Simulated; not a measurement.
# Molecular dynamics of Si₁₆F

Input file:

```yaml
accuracy: low
crystal:
  lattice:
    - [0.0, 5.43, 5.43]
    - [5.43, 0.0, 5.43]
    - [5.43, 5.43, 0.0]
  atoms:
    - { symbol: Si, position: [0.00173077, 0.00185474, 0.00424016] }
    - { symbol: Si, position: [0.12645236, 0.12683624, 0.1269266] }
    - { symbol: Si, position: [0.00068297, 0.00125427, 0.50139347] }
    - { symbol: Si, position: [0.1260968, 0.12656628, 0.62668687] }
    - { symbol: Si, position: [-0.01044061, 0.5036615, 0.00381128] }
    - { symbol: Si, position: [0.11331508, 0.63194871, 0.13207627] }
    - { symbol: Si, position: [0.0017903, 0.50411974, 0.5019278] }
    - { symbol: Si, position: [0.12642882, 0.62678272, 0.62697388] }
    - { symbol: Si, position: [0.50328282, -0.01020593, 0.00389817] }
    - { symbol: Si, position: [0.63183269, 0.11306581, 0.13237316] }
    - { symbol: Si, position: [0.50359134, 0.00210317, 0.50212759] }
    - { symbol: Si, position: [0.62620611, 0.12685718, 0.62702935] }
    - { symbol: Si, position: [0.48525301, 0.48502452, -0.01500025] }
    - { symbol: Si, position: [0.61617856, 0.61644306, 0.11667042] }
    - { symbol: Si, position: [0.50325542, 0.50370823, 0.49004031] }
    - { symbol: Si, position: [0.63195439, 0.63235653, 0.61300949] }
    - { symbol: F, position: [0.38576008, 0.38771216, 0.88854604] }
magnetization:
  spin_polarized: true
basis:
  ecutwfc: 420.0
kpoints:
  mp_grid: { grid: [2, 2, 2] }
hamiltonian:
  xc: lda
  pseudopotentials: { kind: paw, paw: { folder: soft_1 } }
scf:
  occupations: { method: fermi_dirac, width: 0.05 }
  lower_state_search: "off"
md:
  timestep: 2
  n_steps: 120
  ensemble: nvt_langevin
  temperature: 900.0
  initial_velocities: maxwell_boltzmann
  seed: 27235
  friction: 0.005
```

Run as:

```bash
$ dft run input.yaml --threads 1 --pin off --max-ram 3072MiB --backend cpu --events-out ev --progress --plain --runs-dir out
```

It starts from a relaxed structure.

Output, in part (step lines):

```
md step     0: t =     0.00 fs  T =   847.1 K  F+E_penalty+E_count = -10529.46936263 eV  E_kin = 1.861344 eV  (14 SCF iters)
md step     1: t =     2.00 fs  T =   810.0 K  F+E_penalty+E_count = -10529.43165229 eV  E_kin = 1.780009 eV  (7 SCF iters)
md step     2: t =     4.00 fs  T =   738.0 K  F+E_penalty+E_count = -10529.32664651 eV  E_kin = 1.621699 eV  (7 SCF iters)
md step     3: t =     6.00 fs  T =   647.5 K  F+E_penalty+E_count = -10529.17099737 eV  E_kin = 1.422838 eV  (7 SCF iters)
md step     4: t =     8.00 fs  T =   569.0 K  F+E_penalty+E_count = -10528.98269245 eV  E_kin = 1.250373 eV  (7 SCF iters)
md step     5: t =    10.00 fs  T =   498.2 K  F+E_penalty+E_count = -10528.77291013 eV  E_kin = 1.094732 eV  (7 SCF iters)
md step     6: t =    12.00 fs  T =   431.1 K  F+E_penalty+E_count = -10528.55825813 eV  E_kin = 0.947375 eV  (7 SCF iters)
md step     7: t =    14.00 fs  T =   341.8 K  F+E_penalty+E_count = -10528.37349202 eV  E_kin = 0.751016 eV  (7 SCF iters)
[... lines left out ...]
md step   120: t =   240.00 fs  T =   825.9 K  F+E_penalty+E_count = -10527.34295468 eV  E_kin = 1.814767 eV  (7 SCF iters)
```

The steps, from the saved trajectory:

| time (fs) | T (K) | potential energy less start (eV) |
| --- | --- | --- |
| 0 | 847 | 0.000 |
| 8 | 569 | 0.487 |
| 16 | 298 | 1.224 |
| 24 | 345 | 1.193 |
| 32 | 529 | 0.785 |
| 40 | 568 | 0.642 |
| 48 | 548 | 0.901 |
| 56 | 467 | 1.400 |
| 64 | 352 | 1.668 |
| 72 | 474 | 1.387 |
| 80 | 650 | 1.132 |
| 88 | 677 | 1.359 |
| 96 | 606 | 1.565 |
| 104 | 571 | 1.707 |
| 112 | 486 | 1.912 |
| 120 | 452 | 1.870 |
| 128 | 630 | 1.552 |
| 136 | 932 | 1.134 |
| 144 | 916 | 1.259 |
| 152 | 642 | 1.947 |
| 160 | 555 | 2.199 |
| 168 | 656 | 1.796 |
| 176 | 830 | 1.372 |
| 184 | 963 | 1.172 |
| 192 | 938 | 1.424 |
| 200 | 592 | 2.099 |
| 208 | 610 | 2.287 |
| 216 | 768 | 1.809 |
| 224 | 1118 | 1.170 |
| 232 | 1187 | 1.287 |
| 240 | 826 | 2.126 |

All steps were run. The mean temperature of the second half is 11 % below the set value. A run of 0.24 ps of so small a system gives no equilibrium averages. Limits of this set-up: coarse k mesh, PAW files made for another functional, a small cell, in which the defect meets its images, a typed lattice constant that wasn't relaxed here, low accuracy level.

Mean squared displacements from the first frame to the last, about the centre of mass: Si 0.10 Å², F 0.16 Å².

Last frame:

```xyz
17
Lattice="0.0000 5.4300 5.4300 5.4300 0.0000 5.4300 5.4300 5.4300 0.0000" Properties=species:S:1:pos:R:3
Si -0.410 -0.043 -0.194
Si 0.846 1.549 1.235
Si 2.235 2.803 -0.040
Si 3.727 3.981 1.515
Si 2.167 0.219 2.518
Si 3.789 1.365 3.759
Si 5.281 2.588 2.339
Si 6.405 3.941 3.779
Si -0.271 2.720 2.718
Si 1.057 4.021 4.029
Si 2.302 5.540 2.888
Si 3.903 6.973 4.285
Si 2.650 2.912 5.353
Si 3.857 4.048 6.862
Si 5.322 5.474 5.439
Si 6.853 6.859 6.636
F 6.638 6.830 3.740
```

Run time: 15 min on 1 thread of Intel(R) Xeon(R) Platinum 8259CL CPU @ 2.50GHz (Skylake/Cascade Lake), with other jobs on the host, peak memory 0.64 GiB.
